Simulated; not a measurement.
Breaking the Zn1–Br3 bond in BrHZn (SMILES [ZnH][Br]) (multiplicity 1 held, fragments rigid). Energies count from the point at 2.258 Å.
Geometry at that point (charge 0, multiplicity 1):
```xyz
3

Zn     0.000     0.000    -1.174
H      0.000     0.000    -2.698
Br     0.000     0.000     1.084
```

```tsv
level	energy at R = 7.225 Å (kJ/mol)	cost
R-HF/def2-SVP	597.3	-
U-HF/def2-SVP	337.8	-
R-MP2/def2-SVP	527.5	-
U-MP2/def2-SVP	419.9	-
R-SCS-MP2/def2-SVP	504.5	-
U-SCS-MP2/def2-SVP	409.9	-
U-CCSD/def2-SVP	400.2	-
R-CCSD(T)/def2-SVP	0.2	-
U-CCSD(T)/def2-SVP	404.4	-
R-CCSDT/def2-SVP	406.5	-
CASSCF(6,4)/def2-SVP	376.1	-
SC-NEVPT2 on CASSCF(6,4)/def2-SVP	406.1	×1
FIC-NEVPT4(SD) on CASSCF(6,4)/def2-SVP	404.2	×1
FIC-MRCISD+Q on CASSCF(6,4)/def2-SVP	405.5	×1
```

The rows run from 0.2 (R-CCSD(T)/def2-SVP) to 597.3 kJ/mol (R-HF/def2-SVP). The R-CCSD(T) value is a failure of the method and not the energy of the broken bond: on a closed-shell reference the perturbative triples correction grows far too large at this distance and the curve turns over, whereas U-CCSD(T) gives 404.4 and FIC-MRCISD+Q 405.5 kJ/mol. In def2-SVP the value moves U-HF 337.8, U-MP2 419.9, U-CCSD 400.2, U-CCSD(T) 404.4, a shift of 66.6 from U-HF to U-CCSD(T).

Restricted levels (R-, RO-) in cc, def2 and unpolarised 6-31G sets keep to the state of the molecule at rest. U- levels take the lowest unrestricted solution at each point, which mixes spins at long bonds. Active spaces are followed from a long bond inwards. Curves can end on different states.

Frozen-core correlation. Filled d and f shells under p-block atoms count as core.

Doubts at one or more of the structures used: a restricted determinant that unrestricted orbitals would lower (R-HF/def2-SVP, R-MP2/def2-SVP, R-SCS-MP2/def2-SVP, R-CCSD(T)/def2-SVP, R-CCSDT/def2-SVP); a spin-contaminated determinant (U-HF/def2-SVP, U-MP2/def2-SVP, U-SCS-MP2/def2-SVP, U-CCSD/def2-SVP, U-CCSD(T)/def2-SVP); other coupled-cluster roots lie near (R-CCSD(T)/def2-SVP, R-CCSDT/def2-SVP); T1 above 0.05 (R-CCSD(T)/def2-SVP, R-CCSDT/def2-SVP); active orbitals that take no part (CASSCF(6,4)/def2-SVP, SC-NEVPT2 on CASSCF(6,4)/def2-SVP, FIC-NEVPT4(SD) on CASSCF(6,4)/def2-SVP, FIC-MRCISD+Q on CASSCF(6,4)/def2-SVP).

Run with an electronic-structure code (Gaussian orbitals). Values without a source in brackets are computed.

Costs are rough ratios of core time to FIC-MRCISD+Q on CASSCF(6,4)/def2-SVP (about 15 s over the structures, on one shared machine); a dash marks a level with no comparable run of its own.

The program is a code for electronic structure.
